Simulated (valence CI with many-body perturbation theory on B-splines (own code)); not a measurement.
Results of a calculation; reference values are marked as such.
## Cn XCIX: input, log and results

The program does CI of the valence electrons with many-body perturbation theory for a frozen closed Dirac-Fock core.

Command, and the settings that its task file holds:

```sh
python run_cv.py task.json out
```

```
atom Cn  Z=112  mass_number=285  rms_radius_fm=6.0716
core [Ne]
valence 3s2 3p2
avg = 1
basis = S
breit = 1
cap = 10000
capref = 1200
cscale = 1
de = 0.0
dress = 0
eps = 2e-08
extrap = 1
h = 0.27
hh = 1
l2 = 3
lcore = 6
maxit = 60
n2 = 5
natural = 1
nlev = 20
nno = [3, 3, 3, 2, 1]
nroot = 26
ns = 3
nsp = [3, 3, 2, 1, 0]
pt2 = 1
qed = 1
rpa = 1
s1 = 1
s2 = 1
s3 = 1
screen = 1
tol = 2e-05
whole = 1
```

Log. The first blocks belong to the next ion, which gives the ionisation energy. Fields: 2J, parity (1 odd), roots, reference size, generating configurations, candidates as configurations/state functions, variational space P, stored matrix elements, Davidson steps; e2 is the range of second-order energies in hartree. The first line gives the box (bohr), its intervals, the orbitals and the steps of their self-consistent field. Window is the range of levels sought, series limit the energy at which the first omitted orbital would enter, core excitation an estimate of the first excitation out of the core, left out the lowest levels not solved, and shifts from estimates the range by which levels moved from their first estimate, all in cm⁻¹.

```
rmax 0.9 intervals 52 orbitals 36 references ['3s2 3p2', '3s2 3p 3d', '3s 3p3', '3s2 3d2', '3s 3p2 3d'] scf 2 t 0.7
2J=1 par=1 roots 2 ref 37 generators 2 cand 653/940 P 589/873 nnz 0 it 0
2J=1 par=1 roots 2 ref 37 generators 3 cand 335/472 P 640/941 nnz 0 it 0
   second order: generators 5 cand 284/404 e2 -0.00000 -0.00000
reference levels 458, estimated 123, window 51415356 1/cm; series limit 110536583, core excitation 147888746
2J=0 par=0 roots 4 ref 29 generators 8 cand 1615/2735 P 2148/3381 nnz 9.5e+05 it 4
2J=0 par=0 roots 4 ref 29 generators 9 cand 1147/1883 P 2270/3593 nnz 1.1e+06 it 4
   second order: generators 13 cand 1025/1671 e2 -0.00001 -0.00000
2J=2 par=0 roots 4 ref 51 generators 4 cand 1824/7592 P 1158/3558 nnz 1.4e+06 it 4
2J=2 par=0 roots 4 ref 51 generators 6 cand 2257/9860 P 1996/6932 nnz 5.4e+06 it 5
   second order: generators 11 cand 2304/8985 e2 -0.00002 -0.00000
2J=4 par=0 roots 7 ref 70 generators 10 cand 3030/16524 P 1198/3594 nnz 1.3e+06 it 5
2J=4 par=0 roots 7 ref 70 generators 14 cand 2945/16919 P 2468/9997 nnz 9.6e+06 it 7
   second order: generators 20 cand 1675/10516 e2 -0.00006 -0.00001
2J=4 par=1 roots 7 ref 58 generators 10 cand 3045/16415 P 1120/3575 nnz 1.4e+06 it 4
2J=4 par=1 roots 7 ref 58 generators 14 cand 2973/16825 P 2477/10000 nnz 9.2e+06 it 5
   second order: generators 18 cand 1616/10400 e2 -0.00002 -0.00000
2J=2 par=1 roots 6 ref 53 generators 9 cand 2770/11610 P 1320/3568 nnz 1.3e+06 it 4
2J=2 par=1 roots 6 ref 53 generators 12 cand 2662/11590 P 2479/8053 nnz 5.8e+06 it 5
   second order: generators 16 cand 1503/7105 e2 -0.00002 -0.00000
2J=6 par=1 roots 4 ref 43 generators 7 cand 2697/15888 P 1119/3556 nnz 1.4e+06 it 4
2J=6 par=1 roots 4 ref 43 generators 9 cand 2863/17274 P 2297/9394 nnz 8.5e+06 it 5
   second order: generators 15 cand 1685/11436 e2 -0.00002 -0.00001
2J=6 par=0 roots 3 ref 47 generators 4 cand 2475/14949 P 955/3560 nnz 1.5e+06 it 4
2J=6 par=0 roots 3 ref 47 generators 4 cand 2217/13935 P 1994/9047 nnz 8.7e+06 it 5
   second order: generators 9 cand 1691/10117 e2 -0.00002 -0.00001
2J=0 par=1 roots 3 ref 21 generators 5 cand 1377/2307 P 2032/3131 nnz 8.3e+05 it 3
2J=0 par=1 roots 3 ref 21 generators 7 cand 1478/2651 P 2111/3246 nnz 8.8e+05 it 4
   second order: generators 9 cand 1399/2536 e2 -0.00000 -0.00000
2J=8 par=0 roots 2 ref 34 generators 3 cand 2036/12263 P 1131/3546 nnz 1.4e+06 it 4
2J=8 par=0 roots 2 ref 34 generators 4 cand 1976/12597 P 2139/9443 nnz 9.3e+06 it 5
   second order: generators 9 cand 1493/8137 e2 -0.00001 -0.00001
2J=8 par=1 roots 1 ref 23 generators 3 cand 1948/10404 P 953/3527 nnz 1.6e+06 it 4
2J=8 par=1 roots 1 ref 23 generators 3 cand 1688/9398 P 1260/4912 nnz 3.1e+06 it 4
   second order: generators 5 cand 1609/9442 e2 -0.00001 -0.00001
left out: unestimated 74950439, estimated 54309713, shifts from estimates 0 to 153
```

Q: What became of the run, and why?

A: It gave no result: the setting left no core shell for the response of the core. The program said: "need at least one array to concatenate".

Time and hardware: the calculation behind this lasted 8.3 s of wall time on one thread of Arm Neoverse V1. The host was shared, so the time is rough.
